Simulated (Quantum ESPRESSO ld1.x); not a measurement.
The numbers below are computed, except where a source is named.
Rn LXXXII, 5 electrons, occupied as [He] 2s2 2p1. Level of theory: Dirac Kohn-Sham, PW91, spin-unpolarised, spherical densities, point nucleus; open shells are shared between the two j in proportion to 2j + 1 (ld1.x of Quantum ESPRESSO 7.5).

Spin-orbit splittings of the eigenvalues, e(l+1/2) - e(l-1/2), with zeta = 2 splitting/(2l+1) and mean radii in bohr:

shell  occ.  splitting (eV)  zeta (eV)  <r> j=l-1/2  <r> j=l+1/2
2p        1            3024       2016      0.04889      0.05762
3p        0           883.2      588.8       0.1322       0.1448

The calculation behind this needed 0.57 s of wall time on one thread of Intel Xeon at 2.6 GHz. The host was shared with other jobs.
